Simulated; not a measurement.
Ag(CO)(SiH3) (CH3AgOSi). The state is a singlet with charge 0. Geometry PBE0-D4/def2-SVP.

```xyz
7

Ag    0.333   -0.033    0.807
C     1.139   -0.087    2.776
O     1.563   -0.108    3.818
Si   -0.588    0.043   -1.435
H    -1.418   -1.162   -1.783
H     0.460    0.123   -2.510
H    -1.488    1.224   -1.673
```

In the def2 sets Ag takes a core potential; there is no spin–orbit coupling.

Question: Estimate the orbital energies around the gap (eV) with HF/def2-TZVP, PBE-D4/def2-TZVPD, r2SCAN-D4/def2-TZVP, PBE0-D4/def2-TZVPD, CAM-B3LYP-D4/def2-TZVP.

Answer: 
```tsv
orbital	HF/def2-TZVP	PBE-D4/def2-TZVPD	r2SCAN-D4/def2-TZVP	PBE0-D4/def2-TZVPD	CAM-B3LYP-D4/def2-TZVP
HOMO−9	-19.12	-12.69	-13.17	-14.58	-16.22
HOMO−8	-17.91	-12.02	-12.48	-13.74	-15.38
HOMO−7	-14.78	-8.78	-9.02	-10.41	-11.83
HOMO−6	-14.78	-8.78	-9.02	-10.41	-11.83
HOMO−5	-14.68	-8.26	-8.52	-10.04	-11.47
HOMO−4	-14.68	-8.26	-8.52	-10.04	-11.47
HOMO−3	-13.59	-8.08	-8.34	-9.62	-11.05
HOMO−2	-11.68	-7.46	-7.74	-8.66	-10.03
HOMO−1	-11.68	-7.46	-7.74	-8.66	-10.03
HOMO	-8.17	-5.69	-5.82	-6.48	-7.67
LUMO	0.85	-3.50	-3.31	-2.51	-1.39
LUMO+1	0.85	-3.50	-3.31	-2.51	-1.39
LUMO+2	2.04	-0.57	-0.15	0.14	0.96
LUMO+3	3.16	-0.52	-0.15	0.26	1.14
LUMO+4	3.25	-0.52	-0.10	0.26	1.14
LUMO+5	3.25	-0.09	1.25	0.37	1.72
```

Time and hardware: 5 timed runs behind this (inputs of 7 atoms) needed 0.7 to 2.4 s of wall time each (median 1.8 s), on 4 threads of Arm Neoverse V2. Among them: CAM-B3LYP-D4/def2-TZVP single point, 1.8 s; r2SCAN-D4/def2-TZVP single point, 2.4 s. This isn't a like-for-like benchmark. The hosts were shared, so the times are rough. The program was a development build.
